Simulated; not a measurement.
A set of 12 reactions (redistribution), with CCSD(T)/CBS values in kJ/mol:

```csv
reaction,ΔE
`CC[O][Ga]([F])[Cl]` + `C[O][GeH]([OH])[O]C` → `[OH][Ga]([F])[Cl]` + `CC[O][GeH]([O]C)[O]C`,1.2
`[CH3][Al]([Cl])[Cl]` + `BSC` → `[CH3][AlH][Cl]` + `CSBCl`,89.5
`CO[Si]O` + `CBN(C)C` → `CN(C)[Si]O` + `CBOC`,41.2
`[GaH2][CH2][GeH3]` + `C[O][AlH][Cl]` → `[Cl][AlH][GeH3]` + `CO[CH2][GaH2]`,210.5
`[CH3][Al]([Cl])[Cl]` + `[F][In-]1([Cl])[O]C=CC=[O+]1` → `[CH3][Al-]1([Cl])[O]C=CC=[O+]1` + `[F][In]([Cl])[Cl]`,-61.9
`BB(O)S` + `BN[SiH2][SiH3]` → `BNB` + `OB(S)[SiH2][SiH3]`,-84.2
`[SiH3]C1CB1Cl` + `CBCl` → `CB[SiH3]` + `ClB1CC1Cl`,210.7
`[OH][AlH][NH][SiH3]` + `BO[SiH2]F` → `B[O][AlH][OH]` + `F[SiH2]N[SiH3]`,-14.5
`[OH][Ti-]1([F])([F])[O]C=CC=[O+]1` + `C#[C][Ga]([F])[Cl]` → `C#[C][Ti]([OH])([F])[F]` + `[F][Ga-]1([Cl])[O]C=CC=[O+]1`,12.6
`[CH3][GaH][BH]CO` + `[SiH3]BCl` → `[CH3][GaH][SiH3]` + `OCBBCl`,-19.4
`F[C@H]1C[Si@@H]1Br` + `BB(F)OC` → `B[Si@@H]1C[C@H]1F` + `COB(F)Br`,-10.5
`O[SiH]([SiH3])Cl` + `O[SiH2][CH2][GeH2][OH]` → `[OH][GeH2][CH2][SiH](O)Cl` + `O[SiH2][SiH3]`,0.4
```

Computed with an electronic-structure code on PBE0-D4/def2-TZVP structures; ΔE is electronic, products minus reactants. CCSD(T)/CBS is the MP2 limit (def2-TZVPP, def2-QZVPP) plus CCSD(T) − MP2 in def2-TZVPP, frozen cores. This one scheme is used for every species. Functionals use def2-TZVPP. B3LYP here is the variant with VWN-RPA as its local correlation; programs differ in this. Elements past krypton have def2 core potentials. For Br, Ga, Ge, In, Ti outer-core shells are correlated without core-valence functions, which leaves a few kJ/mol of doubt a bond. Scalar relativity is left out up to krypton. Each species was taken in one conformer, which may not be the lowest. Close contacts that the SMILES don't draw, and that count in the energies: O···Ga 2.46 Å in `[CH3][GaH][BH]CO`; B···O 1.69 Å in `OCBBCl`.

(1) Give the mean, mean absolute and largest difference (level minus CCSD(T)/CBS, kJ/mol) for: PBE-D4, r2SCAN-D4, B3LYP-D4, ωB97M-V, B2PLYP, MP2/def2-TZVPP, SCS-MP2/def2-TZVPP, CCSD/def2-TZVPP, CCSD(T)/def2-TZVPP, MP2/def2-QZVPP, SCS-MP2/def2-QZVPP, HF/CBS(def2), MP2/CBS(def2), CCSD/CBS(def2). (An estimate is asked.)

The largest T1 diagnostic in the set is 0.023, for `[OH][Ti-]1([F])([F])[O]C=CC=[O+]1` (customary mark 0.02).

CCSD(T)/CBS is a level of theory with its own doubt, and the functionals carry their triple-zeta basis error, so these figures describe this set and don't rank the functionals.

Results:

(1) Computed: 
```json
{"level": "PBE-D4", "mean": "-9.3", "mean absolute": "9.6", "largest": "-25.5"}
{"level": "r2SCAN-D4", "mean": "-4.9", "mean absolute": "5.1", "largest": "-14.2"}
{"level": "B3LYP-D4", "mean": "-4.5", "mean absolute": "4.7", "largest": "-16.4"}
{"level": "ωB97M-V", "mean": "-2.4", "mean absolute": "3.1", "largest": "-12.1"}
{"level": "B2PLYP", "mean": "-2.5", "mean absolute": "2.6", "largest": "-9.1"}
{"level": "MP2/def2-TZVPP", "mean": "-0.5", "mean absolute": "4.9", "largest": "13.7"}
{"level": "SCS-MP2/def2-TZVPP", "mean": "-0.5", "mean absolute": "3.9", "largest": "-14.5"}
{"level": "CCSD/def2-TZVPP", "mean": "-1.1", "mean absolute": "2.1", "largest": "-9.2"}
{"level": "CCSD(T)/def2-TZVPP", "mean": "-2.1", "mean absolute": "2.3", "largest": "-8.2"}
{"level": "MP2/def2-QZVPP", "mean": "0.8", "mean absolute": "3.9", "largest": "14.9"}
{"level": "SCS-MP2/def2-QZVPP", "mean": "0.8", "mean absolute": "3.4", "largest": "-10.0"}
{"level": "HF/CBS(def2)", "mean": "2.5", "mean absolute": "8.5", "largest": "25.8"}
{"level": "MP2/CBS(def2)", "mean": "1.6", "mean absolute": "3.4", "largest": "15.1"}
{"level": "CCSD/CBS(def2)", "mean": "1.0", "mean absolute": "1.8", "largest": "6.8"}
```

Wall-clock times of runs on species here (4 to 20 atoms): PBE-D4/def2-TZVPP single point (47 runs), 0.8 to 15 s each on 2 to 6 threads, plus one NVIDIA H100 GPU for 10 of the runs; B3LYP-D4/def2-TZVPP single point (47 runs), 1.1 to 12 s each on 2 to 6 threads, plus one NVIDIA H100 GPU for 10 of the runs; B97M-V/def2-TZVPP single point (38 runs), 2.1 to 18 s each on 2 to 6 threads, plus one NVIDIA H100 GPU for 6 of the runs; wB97M-V/def2-TZVPP single point (47 runs), 2.8 to 24 s each on 2 to 6 threads, plus one NVIDIA H100 GPU for 10 of the runs; PBE0-D4/def2-TZVP relaxation (47 runs), 5 s to 1.9 min each on 2 to 6 threads, plus one NVIDIA H100 GPU for 12 of the runs; PBE0-D4/def2-TZVP vibrational analysis (37 runs), 24 s to 4.3 min each on 2 to 4 threads, plus one NVIDIA H100 GPU for 7 of the runs. They ran on various AMD EPYC, Arm Neoverse and Intel Xeon processors (where recorded). Some hosts and some GPUs were shared with other jobs. The program was a development build.
